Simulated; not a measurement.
Values are calculated unless marked as measured or tabulated.
Ionisation of neutral plutonium, [Rn] 5f6 7s2, to Pu+, [Rn] 5f6 7s1, under several functionals. Dirac Kohn-Sham, spin-unpolarised, spherical densities, finite nucleus; open shells fill j = l - 1/2 first; a radial shooting solver on a logarithmic mesh with Libxc functionals.

functional         E(Pu) (hartree)  Exc (hartree)  IE (eV)  -e(HOMO) (eV)  <r> HOMO (bohr)  IE error (eV)
BLYP                   -29671.1084      -499.4999    6.263          1.867            1.438         +0.237
HCTH/407               -29684.8653      -513.7262    6.241          2.551            1.402         +0.215
PBE                    -29669.7810      -498.1734    6.301          2.088            1.432         +0.275
SOGGA                  -29661.8641      -490.1893    6.213          2.035            1.432         +0.188
exchange-only PBE      -29663.9188      -492.2379    5.743          1.162            1.451         -0.282
OLYP                   -29679.2406      -507.9132    5.903          2.127            1.411         -0.122
exchange-only LDA      -29645.0778      -473.2424    5.670          1.073            1.452         -0.355

NIST Atomic Spectra Database: 6.026 eV (measured). Closest: OLYP. The Delta-SCF values span 0.63 eV, the total energies 39.79 hartree. The highest occupied level is 5f5/2. Spin polarisation and multiplet splitting are left out, so open shells lie too high by an amount that depends on their filling.

Beside tabulated values, note that spin-unpolarised runs miss the spin-polarisation part of the exchange energy of open shells.

Cost: 14 timed runs behind this took 0.16 to 0.26 s of wall time each (median 0.2 s), on one thread (processor not recorded).
